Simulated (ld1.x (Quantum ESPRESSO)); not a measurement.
**Plane-wave convergence, RRKJ potential for H**

- Element: H
- Generator: ld1.x (Quantum ESPRESSO) 7.5
- Type: norm-conserving RRKJ (Kleinman–Bylander form)
- Functional: PBE
- Relativity: scalar-relativistic
- Frozen core: none
- Valence charge: 1
- Reference configuration: 1s1
- Partial waves: 1s (bound): rc 0.70 bohr; 2p channel at 0.45 Ry: rc 0.75 bohr
- Local potential: the p channel
- Core correction: none
- rho0: 0.001

The pseudo-atom Hamiltonian at the reference potential is diagonalised in spherical Bessel functions j_l(qr) that vanish at 20 bohr, with q² up to the cutoff. All-electron valence levels (Ry): 1s -0.4772.

Q: How do the lowest levels (Ry) of each channel move with the cutoff, and are there ghosts?

A:

```json
{"cutoff (Ry)": "8", "s #1": "-0.3966", "p #1": "0.0294", "d #1": "0.0773", "f #1": "0.1194", "f #2": "0.2591", "Σ f·Δε (mRy)": "80.5"}
{"cutoff (Ry)": "15", "s #1": "-0.4198", "p #1": "0.0294", "d #1": "0.0773", "f #1": "0.1194", "f #2": "0.2591", "Σ f·Δε (mRy)": "57.3"}
{"cutoff (Ry)": "25", "s #1": "-0.4299", "p #1": "0.0294", "d #1": "0.0773", "f #1": "0.1194", "f #2": "0.2591", "Σ f·Δε (mRy)": "47.2"}
{"cutoff (Ry)": "35", "s #1": "-0.4328", "p #1": "0.0294", "d #1": "0.0773", "f #1": "0.1194", "f #2": "0.2591", "Σ f·Δε (mRy)": "44.3"}
{"cutoff (Ry)": "50", "s #1": "-0.4337", "p #1": "0.0294", "d #1": "0.0773", "f #1": "0.1194", "f #2": "0.2591", "Σ f·Δε (mRy)": "43.4"}
{"cutoff (Ry)": "70", "s #1": "-0.4337", "p #1": "0.0294", "d #1": "0.0773", "f #1": "0.1194", "f #2": "0.2591", "Σ f·Δε (mRy)": "43.4"}
{"cutoff (Ry)": "100", "s #1": "-0.4345", "p #1": "0.0294", "d #1": "0.0773", "f #1": "0.1194", "f #2": "0.2591", "Σ f·Δε (mRy)": "42.5"}
{"cutoff (Ry)": "140", "s #1": "-0.4385", "p #1": "0.0294", "d #1": "0.0773", "f #1": "0.1194", "f #2": "0.2591", "Σ f·Δε (mRy)": "38.6"}
{"cutoff (Ry)": "180", "s #1": "-0.4464", "p #1": "0.0294", "d #1": "0.0773", "f #1": "0.1194", "f #2": "0.2591", "Σ f·Δε (mRy)": "30.7"}
{"cutoff (Ry)": "260", "s #1": "-0.4688", "p #1": "0.0294", "d #1": "0.0773", "f #1": "0.1194", "f #2": "0.2591", "Σ f·Δε (mRy)": "8.2"}
{"cutoff (Ry)": "400", "s #1": "-0.4771", "p #1": "0.0294", "d #1": "0.0773", "f #1": "0.1194", "f #2": "0.2591", "Σ f·Δε (mRy)": "0.0"}
```

Result: no extra level below or beside the all-electron valence levels (s, p, d, f tested); 10 mRy is reached at 260 Ry and 1 mRy at over 300 Ry.

The calculation behind this took 1.1 s of wall time on one thread (processor not recorded).
